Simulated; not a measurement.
Initial-state core-level shifts of neutral actinium when its valence configuration changes from [Rn] 6d1 7s2. Method: Dirac Kohn-Sham, PBE, spin-unpolarised, spherical densities, finite nucleus; open shells are shared between the two j in proportion to 2j + 1; Fermi nuclear charge, rms radius 5.6697 fm; computed with a radial shooting solver on a logarithmic mesh with Libxc functionals. Shifts are changes of the shell-averaged eigenvalues in eV (positive: less bound); the change of the density at the nucleus, which sets a Mossbauer isomer shift, is in e/bohr^3, on a base of 4.846e+06.

[
 {"valence": "7s2 7p1", "2s": "-2.360", "2p": "-2.357", "3p": "-2.356", "4f": "-2.348", "density at nucleus": "+40.4"},
 {"valence": "6d1.5 7s1.5", "2s": "+0.435", "2p": "+0.434", "3p": "+0.433", "4f": "+0.431", "density at nucleus": "-61.5"},
 {"valence": "6d1 7s1 7p1", "2s": "-1.287", "2p": "-1.286", "3p": "-1.289", "4f": "-1.289", "density at nucleus": "-97.1"},
 {"valence": "6d1 7s1.5 7p0.5", "2s": "-0.657", "2p": "-0.657", "3p": "-0.658", "4f": "-0.658", "density at nucleus": "-46.7"},
 {"valence": "6d0.5 7s2 7p0.5", "2s": "-1.158", "2p": "-1.157", "3p": "-1.156", "4f": "-1.153", "density at nucleus": "+19.5"},
 {"valence": "5f1 6d1.5 7s0.5", "2s": "+0.336", "2p": "+0.325", "3p": "+0.447", "4f": "+0.445", "density at nucleus": "-191.2"},
 {"valence": "6d0.5 7s1 7p1.5", "2s": "-2.426", "2p": "-2.424", "3p": "-2.427", "4f": "-2.423", "density at nucleus": "-83.5"}
]

Timing: 8 timed runs behind this needed 0.25 to 0.66 s of wall time each (median 0.27 s), on one thread (processor not recorded).
